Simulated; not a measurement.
Series (H2InX)2: binding per atom (eV) at several levels, gas phase, relaxed structures. Core potentials for In in the def2 sets, no spin–orbit coupling. Binding counts from free atoms in the multiplicity of their measured ground term, without zero-point energy. A dash marks a value that wasn't run or was left out as unsound. The structures are stationary points that may keep the symmetry of their start.

```
                    species    state           geometry  HF/STO-3G  PBE-D4/def2-SVP  PBE-D4/def2-TZVP  r2SCAN-D4/def2-TZVP  PBE0-D4/def2-SVP  PBE0-D4/def2-TZVP
   (H2In-mu-Cl)2 (In2H4Cl2)  singlet   PBE0-D4/def2-SVP       3.31             2.30              2.30                 2.36              2.31               2.30
     (H2In-mu-F)2 (In2H4F2)  singlet  B3LYP-D4/def2-SVP       3.01             2.62              2.61                 2.65              2.57               2.56
    (H2In-mu-OH)2 (In2O2H6)  singlet   PBE0-D4/def2-SVP       2.99             2.80              2.80                 2.82              2.74               2.75
(H2In-mu-OEt)2 (C4H14In2O2)  singlet    PBE-D4/def2-SVP          –             3.63              3.60                 3.57              3.58               3.55
```

Q: Estimate the rows for (H2In-mu-AsH2)2 (In2As2H8) (singlet, PBE0-D4/def2-SVP geometry).

A: 
```
                   species    state          geometry  HF/STO-3G  PBE-D4/def2-SVP  PBE-D4/def2-TZVP  r2SCAN-D4/def2-TZVP  PBE0-D4/def2-SVP  PBE0-D4/def2-TZVP
(H2In-mu-AsH2)2 (In2As2H8)  singlet  PBE0-D4/def2-SVP       2.96             2.23              2.24                 2.27              2.22               2.24
```

Run times: 59 timed runs behind this (inputs of 8 to 22 atoms) took 1 to 85 s of wall time each (median 8 s), on 2 to 4 threads of various AMD EPYC and Arm Neoverse processors, plus one NVIDIA H100 GPU for 8 of the runs. The hosts and some GPUs were shared, so the times are rough. The program was a development build.
